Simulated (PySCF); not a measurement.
Ranking problems on computed properties.

All species are isolated and taken at one optimised geometry, non-relativistic unless stated; the electronic structure was computed with PySCF and density fitting.

The conformers computed, where there is a choice (atom-mapped SMILES and torsion angles):
- `[CH:1]#[C:2][SiH2:3][S:4][C:5](=[C:6]=[O:7])[CH:8]=[O:9]`: C2–Si3–S4–C5 64°, Si3–S4–C5–C6 -170°, S4–C5–C8–O9 -2°
- `[CH3:1][C@@H:2]([C:3]#[N:4])[SiH2:5][NH2:6]`: C1–C2–Si5–N6 62°, H–N6–Si5–C2 172°, H–N6–Si5–C2 -50°
- `[CH2:1]=[CH:2]/[CH:3]=[N:4]/[SiH2:5][NH2:6]`: C1–C2–C3–N4 2°, C3–N4–Si5–N6 -125°, H–N6–Si5–N4 -35°, H–N6–Si5–N4 -169°
- `[CH3:1][C@@H:2]([O:3][SiH3:4])[O:5][CH:6]([F:7])[F:8]`: C1–C2–O3–Si4 62°, C1–C2–O5–C6 176°, C2–O5–C6–F7 151°
- `[CH2:1]=[CH:2][Si:3]([NH2:4])([NH2:5])[O:6][SiH3:7]`: C1–C2–Si3–N4 -24°, C2–Si3–O6–Si7 -38°, H–N4–Si3–C2 177°, H–N4–Si3–C2 -48°, H–N5–Si3–C2 -71°, H–N5–Si3–C2 151°
- `[CH3:1][C@H:2]1[SiH2:3][O:4][Si:5]1([NH2:6])[NH2:7]`: H–N6–Si5–O4 -80°, H–N6–Si5–O4 54°, H–N7–Si5–O4 177°, H–N7–Si5–O4 -47°
- `[CH2:1]=[CH:2]/[CH:3]=[N:4]\[SiH2:5][NH2:6]`: C1–C2–C3–N4 180°, C3–N4–Si5–N6 -128°, H–N6–Si5–N4 74°, H–N6–Si5–N4 -59°

The conformers of `C=C1COC[C@H]1F` and `[H]/N=C1/C[C@@H](F)[C@H](C#C)C1` aren't listed.

Question: Rank by HOMO–LUMO gap, highest first (wB97X-D/def2-SVPD at GFN2-xTB geometries).
A. `C[C@@H](C#N)[SiH2]N`
B. `C=C1COC[C@H]1F`
C. `C=C/C=N/[SiH2]N`
D. `C#C[SiH2]SC(=C=O)C=O`
E. `C[C@@H](O[SiH3])OC(F)F`
F. `[H]/N=C1/C[C@@H](F)[C@H](C#C)C1`

Answer: E (12.47 eV), A (11.41 eV), B (10.80 eV), F (10.69 eV), C (8.95 eV), D (7.77 eV).

Question: Rank by static isotropic polarisability, lowest first (wB97X-D/def2-SVPD at GFN2-xTB geometries).
A. `C[C@H]1[SiH2]O[Si]1(N)N`
B. `C[C@@H](O[SiH3])OC(F)F`
C. `C#C[SiH2]SC(=C=O)C=O`
D. `C=C1COC[C@H]1F`
E. `[Si](O[SiH3])(C=C)(N)N`
F. `C=C/C=N/[SiH2]N`

Answer: D (61.7 au), B (71.5 au), F (81.0 au), A (88.3 au), E (92.0 au), C (110.9 au).

Question: Rank by smallest rotational constant, lowest first (GFN2-xTB).
A. `C#C[SiH2]SC(=C=O)C=O`
B. `C=C[Si](N)(N)O[SiH3]`
C. `C[C@@H](O[SiH3])OC(F)F`
D. `O1[Si](N)([C@H]([SiH2]1)C)N`
E. `C[C@@H](C#N)[SiH2]N`

Answer: A (0.702 GHz), C (0.884 GHz), B (0.978 GHz), D (1.253 GHz), E (1.428 GHz).

Question: Rank by electronic spatial extent ⟨r²⟩ about the centre of nuclear charge, lowest first (wB97X-D/def2-SVPD at GFN2-xTB geometries).
A. `C[C@@H](O[SiH3])OC(F)F`
B. `C=C/C=N/[SiH2]N`
C. `C[C@@H](C#N)[SiH2]N`
D. `[SiH2](C#C)SC(=C=O)C=O`
E. `C=C/C=N\[SiH2]N`
F. `C=C[Si](N)(N)O[SiH3]`
G. `C[C@H]1[SiH2]O[Si]1(N)N`

Answer: C (845 bohr²), B (1000 bohr²), E (1037 bohr²), G (1099 bohr²), A (1310 bohr²), F (1348 bohr²), D (1667 bohr²).

Question: Rank by lowest singlet excitation, highest first (TDDFT wB97X-D/def2-SVPD at GFN2-xTB geometries).
A. `C=C1COC[C@H]1F`
B. `C[C@@H](C#N)[SiH2]N`
C. `C#C[SiH2]SC(=C=O)C=O`
D. `[C@H]1(C/C(=N\[H])C[C@H]1F)C#C`
E. `C=C/C=N/[SiH2]N`
F. `FC(F)O[C@H](O[SiH3])C`

Answer: F (7.76 eV), B (6.70 eV), A (6.52 eV), D (5.20 eV), E (3.63 eV), C (2.82 eV).

Question: Rank by dipole moment, highest first (wB97X-D/def2-SVPD at GFN2-xTB geometries).
A. `C=C[Si](N)(N)O[SiH3]`
B. `C[C@@H](O[SiH3])OC(F)F`
C. `C=C/C=N\[SiH2]N`
D. `C[C@@H](C#N)[SiH2]N`
E. `C[C@H]1[SiH2]O[Si]1(N)N`
F. `C=C/C=N/[SiH2]N`

Answer: D (5.16 D), B (2.89 D), C (2.51 D), E (1.57 D), A (1.00 D), F (0.75 D).

Time and hardware: 9 timed runs behind this (TDDFT wB97X-D/def2-SVPD; inputs of 13 to 17 atoms) took 53 s to 2.1 min of wall time each (median 66 s), on one thread of Arm Neoverse N1 or Arm Neoverse V1 (where recorded). Some hosts were shared with other jobs.
